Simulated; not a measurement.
Task: Species: Np53+. Configuration: [Kr] 4d4. Method: scalar-relativistic Kohn-Sham, PBE, spin-polarised, spherical densities, finite nucleus; open shells are filled with parallel spins first (spin-orbit coupling, left out, can overturn this in heavy ions); Fermi nuclear charge, rms radius 5.7436 fm; computed with a radial shooting solver on a logarithmic mesh with Libxc functionals. Some entries of the table are withheld. Estimate them.

orbital,occ.,eigenvalue (eV),<r> (bohr),r(max) (bohr)
1s up,1,-121828.5,0.01344,0.007973
1s down,1,-121828.4,0.01344,0.007973
2s up,1,-25152.48,0.05637,0.04751
2s down,1,-25146.27,0.05637,0.04750
2p up,3,-21315.21,0.05265,0.04070
2p down,3,-21309.86,0.05265,0.04069
3s up,1,-8379.173,0.1441,0.1339
3s down,1,-8376.042,0.1440,0.1339
3p up,3,-7308.353,0.1479,0.1366
3p down,3,-7304.840,0.1478,0.1366
3d up,5,(1),0.1341,0.1114
3d down,5,(2),0.1341,0.1115
4s up,1,(3),0.2905,0.2857
4s down,1,(4),0.2906,0.2856
4p up,3,-3474.298,(5),0.3005
4p down,3,-3458.933,(6),0.3005
4d up,4,-3120.825,0.3029,0.2952
4d down,0,-3105.417,0.3031,0.2952

Result: 
(1) 3d up eigenvalue (eV): -6418.071
(2) 3d down eigenvalue (eV): -6412.761
(3) 4s up eigenvalue (eV): -3865.054
(4) 4s down eigenvalue (eV): -3849.386
(5) 4p up <r> (bohr): 0.3049
(6) 4p down <r> (bohr): 0.3051

Time and hardware: the run behind this took 0.2 s on one thread (processor not recorded).
